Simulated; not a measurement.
Values are calculated unless marked as measured or tabulated.
Cm22+, configuration [Xe] 4f14 5d6. Code: a radial shooting solver on a logarithmic mesh with Libxc functionals. Model: non-relativistic Kohn-Sham, TPSS, spin-polarised, spherical densities, point nucleus; open shells are filled with parallel spins first (spin-orbit coupling, left out, can overturn this in heavy ions); meta-GGA in the generalised Kohn-Sham scheme; relativity is left out, which matters for an element this heavy.

X-ray form factor f0, the Fourier transform of the density (f0(0) = 74):

sin(theta)/lambda (1/angstrom),f0 (electrons)
0.05,73.776
0.1,73.111
0.15,72.029
0.2,70.569
0.25,68.779
0.3,66.718
0.4,62.029
0.5,56.994
0.6,52.029
0.8,43.296
1,36.544
1.25,30.130
1.5,25.009
2,17.730

The run behind this needed 0.21 s of wall time on one thread (processor not recorded).
